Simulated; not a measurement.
A made-up structure of C$_{2}$H$_{5}$OSi (charge +1), singlet:

```xyz
9
angstrom
C 0.0670 1.6183 -1.2643
Si -0.0528 0.6968 0.3426
C -0.0290 -0.9206 0.6295
O -0.0892 -1.9131 1.6060
H 0.5800 -1.7783 0.4988
H 0.9119 2.3074 -1.2141
H -0.8510 2.1905 -1.4109
H 0.7322 -2.4157 1.7689
H -0.8937 -2.4665 1.6173
```

It is relaxed with PBE-D4/def2-SVP and then PBE0-D4/def2-TZVP. Atoms count as bonded within 1.22 times the sum of their covalent radii (H–H: 0.88 Å). The end point is not checked to be a true minimum.

Q: Does its bonding change? (Judge from chemistry; the calculation decides.)

A: By the calculation: No: no bond forms or breaks.

Where it ends: The first stage lowers the energy by 4.45 eV in 15 steps. It ends as C₂H₅OSi ([CH2][Si][CH][OH2]), total charge +1:
C1  (0.056, 1.753, -0.992)
Si2  (-0.023, 0.430, 0.069)
C3  (0.174, -1.234, 0.395)
O4  (-0.133, -1.736, 1.744)
H5  (0.504, -2.020, -0.270)
H6  (0.894, 2.443, -0.928)
H7  (-0.855, 2.138, -1.440)
H8  (0.638, -2.094, 2.220)
H9  (-0.880, -2.361, 1.776)
(Å)

Labels in which every atom is bracketed show which atoms are joined, not bond orders.

For scale, one of the runs: PBE0-D4/def2-TZVP relaxation, 160 basis functions, launched by `dft run in.yaml --threads 2 --pin off --events-out ev --progress --plain --max-ram 4352MiB`. The run took about 41 s on 2 CPU threads of an Arm Neoverse V1 (shared host).
